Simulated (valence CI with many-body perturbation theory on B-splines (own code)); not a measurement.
No95+: what the settings do

Computed by configuration interaction combined with many-body perturbation theory (CI+MBPT): five valence electrons over a frozen Dirac-Fock core [He], a basis of 6 s, 6 p, 5 d, 3 f, 1 g functions for each j, with the one-electron correlation potential Σ1, the two-electron term Σ2, the three-electron term Σ3, Breit, model QED; selected CI, second order for the rest, scaled by the run's own slope (own B-spline code, finite nucleus).

The last digits are not significant, and no measured levels were compared; by estimate large intervals hold to a few tenths of a per cent, small ones and those within an open d or f shell to about a per cent. Among the levels kept, up to 1800 cm⁻¹ of a level comes from second order outside the variational space, and about a tenth of that is noise between levels of different J, which matters for small intervals.

The reference run has the lowest level (2s^2 2p1/2^2 2p3/2) J=3/2 and an ionisation energy of 33196.3 eV. Its largest variational space holds 10000 state functions.

Levels are named by their leading jj configuration (3d3/2^4 stands for four electrons in 3d with j = 3/2), which in mixed levels can hold well under half, so a name can repeat and another be missing. Letters in brackets count levels of one name in rising energy.

Changed runs:
A. lowest core n in screening and Σ2 1 → 3; scale of Σ1 1 → 0.9
B. selection threshold (hartree) 2e-08 → 2e-07
C. Davidson tolerance 2e-05 → 0.0003; highest l in the core sums 6 → 3
D. size limit of the variational space 10000 → 100; second order for the rest on → off (bad on purpose)

Excitation energies of the reference run in Ry, and shifts in cm⁻¹:

| Level | Reference | B | C | D |
| --- | --- | --- | --- | --- |
| (2s^2 2p1/2 2p3/2^2) J=3/2 | 490.7 | 0 | +75 | +7427 |
| (2s^2 2p1/2 2p3/2^2) J=5/2 | 492.0 | 0 | +75 | -5078 |
| (2s^2 2p1/2 2p3/2^2) J=1/2 | 499.0 | 0 | +74 | +252 |
| (2s 2p1/2^2 2p3/2^2) J=5/2 | 534.0 | 0 | -47 | +540 |
| (2s 2p1/2^2 2p3/2^2) J=1/2 | 546.7 | 0 | -47 | +9808 |
| (2s 2p1/2^2 2p3/2^2) J=3/2 | 546.9 | 0 | -47 | +12469 |
| (2s^2 2p3/2^3) J=3/2 | 992.2 | 0 | +148 | -584 |
| (2s 2p1/2 2p3/2^3) J=3/2 [a] | 1029.0 | 0 | +28 | -908 |
| (2s 2p1/2 2p3/2^3) J=5/2 | 1032.1 | 0 | +28 | -107 |
| (2s 2p1/2 2p3/2^3) J=1/2 | 1041.3 | 0 | +28 | +780 |
| (2s 2p1/2 2p3/2^3) J=3/2 [b] | 1041.3 | 0 | +28 | +9233 |
| (2p1/2^2 2p3/2^3) J=3/2 | 1089.1 | 0 | -92 | +26092 |
| Ionisation energy (eV) | 33196.3 | 0 | +0.0069 | -2.9 |

No effect on these energies: B.

Run A: It gave no result: the setting left no core shell for the response of the core. The program said: "need at least one array to concatenate".

Cost: 5 timed runs behind this (1 unconverged or failed) lasted 1.8 to 8.3 s of wall time each (median 7.4 s), on one thread of Arm Neoverse V2. The hosts were shared with other jobs, which can slow a run.
